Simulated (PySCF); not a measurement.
## Steps of a relaxation of [OsO2(CN)2]2+

[OsO2(CN)2]2+ (singlet). PySCF 2.14.0, RKS BP86, Os def2-SVP with ECP60, O def2-SVP, C def2-SVP, N def2-SVP; non-relativistic Hamiltonian with scalar-relativistic core potentials where named; density fitting; no spin-orbit coupling. Origin of the start: template. Columns: position (Å) and force (eV/Å). Energies are counted from the last step; some of the 11 steps are shown. Forces carry noise of the integration grid, about 0.01 to 0.03 eV/Å.

Run from Python with OMP_NUM_THREADS=2. Where DIIS fails, smearing, a level shift and second-order steps follow.
It took 69 s on 2 threads of Arm Neoverse V2, on a shared host, from the converged density of the start.

```xyz
7
step 0  E = 4.317 eV
Os    0.0000    0.0000    0.1876     0.00    0.00  -27.81
O     0.8459    0.8459    1.0335    13.53   13.53   13.72
O    -0.8459   -0.8459    1.0335   -13.53  -13.53   13.72
C     1.1518   -1.1518   -0.9642    -1.81    1.81    2.03
N     1.8273   -1.8273   -1.6397     1.74   -1.74   -1.84
C    -1.1518    1.1518   -0.9642     1.81   -1.81    2.03
N    -1.8273    1.8273   -1.6397    -1.74    1.74   -1.84
```

```xyz
7
step 3  E = 0.005 eV
Os    0.0000    0.0000    0.1477     0.00    0.00    0.03
O     0.9873    0.9873    1.0971    -0.08   -0.08   -0.09
O    -0.9873   -0.9873    1.0971     0.08    0.08   -0.09
C     1.1404   -1.1404   -0.9668    -0.19    0.19    0.20
N     1.8253   -1.8253   -1.6808     0.09   -0.09   -0.13
C    -1.1404    1.1404   -0.9668     0.19   -0.19    0.20
N    -1.8253    1.8253   -1.6808    -0.09    0.09   -0.13
```

```xyz
7
step 7  E = 0.000 eV
Os    0.0000    0.0000    0.1739     0.00    0.00    0.03
O     0.9888    0.9888    1.1173    -0.01   -0.01   -0.01
O    -0.9888   -0.9888    1.1173     0.01    0.01   -0.01
C     1.1222   -1.1222   -0.9615     0.02   -0.02    0.01
N     1.7848   -1.7848   -1.7195     0.00    0.00   -0.02
C    -1.1222    1.1222   -0.9615    -0.02    0.02    0.01
N    -1.7848    1.7848   -1.7195     0.00    0.00   -0.02
```

Where does the relaxation end?

It converges at step 10 in C2v:
```xyz
7
step 10  E = 0
Os    0.0000    0.0000    0.1779
O     0.9883    0.9883    1.1217
O    -0.9883   -0.9883    1.1217
C     1.1240   -1.1240   -0.9568
N     1.7773   -1.7773   -1.7306
C    -1.1240    1.1240   -0.9568
N    -1.7773    1.7773   -1.7306
```

How did the contacts change?


```csv
contact,start (Å),end (Å)
Os1–O2 (O),1.465,1.687
Os1–O3 (O),1.465,1.687
Os1–C4 (CN),1.995,1.953
Os1–C6 (CN),1.995,1.953
```
